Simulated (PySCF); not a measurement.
Input for PySCF:
```python
from pyscf import gto, scf, dft

mol = gto.M(
    atom='''
F     2.241806   -0.015048   -0.672254
C     1.482565    0.212104    0.400842
F     1.636662    1.474212    0.803833
C     0.180451   -0.406710    0.491762
F    -0.019770   -1.379044    1.381178
C    -1.033028   -0.073828   -0.351571
F    -2.075112    0.305645    0.398348
F    -0.759590    0.916729   -1.196514
F    -1.443988   -1.123538   -1.075279
''',
    basis='3-21g',
    charge=0,
    spin=2,
    verbose=4,
)

mf = dft.UKS(mol)
mf.xc = 'r2scan'
mf = mf.density_fit(auxbasis='def2-universal-jkfit')
mf.kernel()
mf.analyze()
```

What is the computed dipole moment (DF-R2SCAN/3-21G (PySCF))?

0.55 D

Give the number of basis functions at the level DF-R2SCAN/3-21G.

81

What is the nuclear repulsion energy at this geometry?

504.4763 Eh

The dipole moment is that of the triplet set by `spin=2`, whereas hexafluoropropene's ground state is a closed-shell singlet. The nuclear repulsion depends only on the geometry and the nuclear charges, and the number of basis functions only on the atoms and the basis set.
